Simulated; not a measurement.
Reaction (redistribution): `F[Si](F)(Cl)Cl` + `[SiH3]C[CH2][GeH3]` → `F[Si](Cl)(Cl)[GeH3]` + `FCC[SiH3]`

Computed with an electronic-structure code on PBE0-D4/def2-TZVP structures; ΔE is electronic, products minus reactants. CBS: MP2 limit from def2 TZ/QZ plus the TZ coupled-cluster correction, frozen cores. This one scheme is used for every species. Functionals use def2-TZVPP. For Ge outer-core shells are correlated without core-valence functions, which leaves a few kJ/mol of doubt a bond. Scalar relativity is left out up to krypton. One conformer a species, not always the lowest.

```json
{"species": "`F[Si](F)(Cl)Cl`", "B2PLYP energy (Eh)": "-1409.47982"}
{"species": "`[SiH3]C[CH2][GeH3]`", "B2PLYP energy (Eh)": "-2448.17323"}
{"species": "`F[Si](Cl)(Cl)[GeH3]`", "B2PLYP energy (Eh)": "-3388.00172"}
{"species": "`FCC[SiH3]`", "B2PLYP energy (Eh)": "-469.58010"}
```

Question: Work out ΔE.

Answer: ΔE = (-3388.00172) + (-469.58010) − (-1409.47982) − (-2448.17323) = 0.07123 Eh = +1.94 eV. CCSD(T)/CBS gives +2.02 eV.

Largest T1 diagnostic among the species: 0.011.

From PBE to PBE0 (25 % exact exchange), in def2-TZVPP and without D4, ΔE moves by +0.11 eV.

Wall-clock times of runs on species here: PBE0-D4/def2-TZVP vibrational analysis (3 runs), 19 s to 3.3 min each. They ran on 2 to 4 threads of various AMD EPYC and Arm Neoverse processors, plus one NVIDIA H100 GPU for one of the runs. Shared hosts and GPUs; development build.
